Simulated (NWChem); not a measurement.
```json
[
 {"": "A", "SMILES": "[CH3][InH][NH2]", "formula": "CH6InN", "geometry optimised at": "PBE0/def2-SVP"},
 {"": "B", "SMILES": "[F][Be][I]", "formula": "BeIF", "geometry optimised at": "PBE0/def2-SVP"},
 {"": "C", "SMILES": "[NH3]->[CuH]", "formula": "CuNH4", "geometry optimised at": "B3LYP/6-31G* (spherical d)"},
 {"": "D", "SMILES": "[Br][Mg][Br]", "formula": "MgBr2", "geometry optimised at": "PBE0/def2-SVP"}
]
```

Problem. Rank by vertical ionisation energy (ΔSCF), lowest first, as NWChem gives it at B3LYP/def2-SVP; def2 core potentials past Kr. Flexible species stand in one conformer each, which need not be the lowest.

Solution. C (8.01 eV), A (8.83 eV), D (10.31 eV), B (10.72 eV)
